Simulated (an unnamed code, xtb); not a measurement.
**Ranking isomers of C2H6F2Si**

3 gas-phase structures of C2H6F2Si, from a drawn sample of its isomers (lower ones may exist). Each was relaxed with GFN2-xTB; where two conformers were screened, the lower at r2SCAN-D4/def2-SVP is listed:

A. `C[Si](C)(F)F`, a singlet
B. `C[Si@@H](F)CF`, a singlet
C. `C[SiH2]C(F)F`, a singlet

Problem. Make a reasoned guess at their ranking by r2SCAN-D4/def2-SVP single-point energy.

Solution. Calculated order at r2SCAN-D4/def2-SVP: A (0.000), B (2.737), C (4.421) eV.

Energies above the lowest of each column, in eV; the last columns are at PBE0-D3(BJ)/def2-SVP geometries:

```tsv
structure	GFN2-xTB	HF/STO-3G	r2SCAN-D4/def2-SVP	PBE0-D3(BJ)/def2-SVP	CCSD(T)/def2-SVP + ΔMP2/def2-TZVPP
A	0.000	0.000	0.000	0.000	0.000
B	1.791	1.360	2.737	2.642	2.903
C	3.458	1.957	4.421	4.337	4.927
```

Every level run on A puts it lowest or level with the lowest. Flexible structures stand in one conformer each, not always the lowest. The ΔMP2 step shifts differences by up to 0.439 eV, which makes them less sure. ΔMP2 is the change of the MP2 energy from the smaller to the larger basis.

Programs: unnamed code, xtb 6.7.1.

Wall-clock times with 11 atoms in the input: unnamed code (18 runs), 0.14 to 84 s each. They ran on 2 threads of Intel Xeon 6975P-C (Granite Rapids). Each time covers all that its run computed. The hosts were shared with other jobs. The unnamed code was a development build.
